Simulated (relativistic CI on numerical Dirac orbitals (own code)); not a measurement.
# Sensitivity of the levels of Mc⁸⁰⁺ to α and to the nuclear radius

Calculated at this level of theory: Dirac-Coulomb-Breit CI, KLI orbitals optimised for each configuration, derivatives by finite differences, unscaled Slater integrals, QED left out (own radial code, finite nucleus).

Configuration list (outside the closed core [Ar] 3d10): 4s2.4p5, 4s2.4p4.4d, 4s.4p6, 4s2.4p3.4d2, 4s2.4p4.4f, 4s.4p5.4d, 4s2.4p3.4f2, 4s.4p5.4f. Levels of other configurations are missing.

With x = (α/α₀)² − 1 an excitation energy changes as ω = ω₀ + qx; K = 2q/ω₀ is the relative enhancement. Terms are leading LS components, so labels can repeat. The field-shift factor is F = δν/δ⟨r²⟩ for the transition from the lowest level.

Lowest level 4s2.4p5 2P°_3/2.

```csv
Level,ω₀ (cm⁻¹),q (cm⁻¹),K,F (GHz/fm²)
4s2.4p4.4d 2D_3/2,2518799,235800,0.187,754
4s2.4p4.4d 4D_5/2,2575800,244400,0.19,756
4s2.4p4.4d 4P_1/2,2581622,244500,0.189,715
4s2.4p4.4d 2F_7/2,2587535,232800,0.18,743
4s2.4p4.4d 2D_3/2,2728697,246600,0.181,766
4s2.4p4.4d 2F_7/2,4054986,1.851e+06,0.913,1310
4s2.4p4.4d 4F_9/2,4065857,1.85e+06,0.91,1310
4s2.4p4.4d 2P_1/2,4152234,1.87e+06,0.901,1180
4s2.4p4.4d 2D_5/2,4273191,1.86e+06,0.871,1350
4s2.4p4.4d 2P_3/2,4369251,1.876e+06,0.859,1330
4s2.4p4.4d 2D_5/2,4420692,1.881e+06,0.851,1290
4s2.4p3.4d2 4F°_3/2,5084264,510900,0.201,1390
4s2.4p3.4d2 2F°_5/2,5144237,518000,0.201,1370
4s2.4p3.4d2 4D°_1/2,5145895,521600,0.203,1320
4s2.4p3.4d2 2G°_7/2,5148177,509300,0.198,1410
4s2.4p3.4d2 2P°_3/2,5291456,528900,0.2,1400
4s2.4p3.4d2 4G°_9/2,6602409,2.117e+06,0.641,1980
4s2.4p3.4d2 2F°_7/2,6626930,2.116e+06,0.639,1960
4s2.4p3.4d2 4D°_5/2,6695526,2.129e+06,0.636,1970
4s2.4p3.4d2 2F°_5/2,6706622,2.096e+06,0.625,1930
4s2.4p3.4d2 4P°_1/2,6715617,2.132e+06,0.635,1880
4s2.4p3.4d2 4D°_3/2,6716730,2.125e+06,0.633,1880
4s2.4p3.4d2 2H°_11/2,6719403,2.12e+06,0.631,2000
```

At this charge energies of transitions that change n are usually good to better than 1 %, and those within a shell (Δn = 0) to a few per cent.
